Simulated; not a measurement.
## Abstraction of Cl: C4H9Cl + SbCl2 → C4H9 + SbCl3

Species: C4H9Cl (1-chlorobutane) `CCCCCl`, singlet; SbCl2 `[Cl][Sb][Cl]`, doublet; C4H9 (1-butyl radical) `[CH2]CCC`, doublet; SbCl3 (antimony trichloride) `[Cl][Sb]([Cl])[Cl]`, singlet. A radical takes Cl: the energy is the difference in strength between the C–Cl bond broken and the Sb–Cl bond made.

Shapes, held fixed at every level: PBE0-D4/def2-TZVP. Flexible molecules stand in one conformer, not always the lowest. Programs: an electronic-structure code. The zero-point and thermal change to 298 K, harmonic and unscaled (PBE0-D4/def2-TZVP), is -11.1 kJ/mol.

```json
{"level": "MP2/def2-SVP", "kind": "perturbation theory", "ΔH(298 K) (kJ/mol)": "+44.2"}
{"level": "MP2/def2-TZVPP", "kind": "perturbation theory", "ΔH(298 K) (kJ/mol)": "+32.1"}
{"level": "B3LYP-D4/def2-TZVPP", "kind": "global hybrid", "ΔH(298 K) (kJ/mol)": "+15.3"}
{"level": "BHLYP-D4/def2-TZVPP", "kind": "global hybrid", "ΔH(298 K) (kJ/mol)": "+14.9"}
{"level": "r2SCAN0-D4/def2-TZVPP", "kind": "global hybrid", "ΔH(298 K) (kJ/mol)": "+12.2"}
{"level": "wB97M-V/def2-TZVPP", "kind": "range-separated hybrid", "ΔH(298 K) (kJ/mol)": "+31.0"}
{"level": "wB97X-V/def2-TZVPP", "kind": "range-separated hybrid", "ΔH(298 K) (kJ/mol)": "+27.4"}
{"level": "B2PLYP/def2-TZVPP", "kind": "double hybrid", "ΔH(298 K) (kJ/mol)": "+22.4"}
```

B2PLYP/def2-TZVPP gives ΔH(298 K) = +22.4 kJ/mol; the levels span +12.2 to +44.2. The median of the levels is +24.9. No measured value is set beside it here. Open shells run unrestricted. For atoms past krypton def2 sets carry core potentials with scalar relativity. Outer-core shells of Sb are correlated in most correlated rows, in sets that cover them unevenly.

Run times: 36 timed runs behind this (inputs of 3 to 14 atoms) took 1.9 s to 2.7 min of wall time each (median 6.8 s), on 2 to 4 threads of Arm Neoverse V1 or Intel Xeon 6975P-C (where recorded). Of these: BHLYP-D4/def2-TZVPP single point (4 runs), 1.9 to 6 s each; r2SCAN0-D4/def2-TZVPP single point (4 runs), 2.9 to 12 s each; wB97X-V/def2-TZVPP single point (4 runs), 4.4 to 14 s each; PBE0-D4/def2-TZVP vibrational analysis (4 runs), 44 s to 2.7 min each. This isn't a like-for-like benchmark. Some hosts were shared, and the program was a development build.
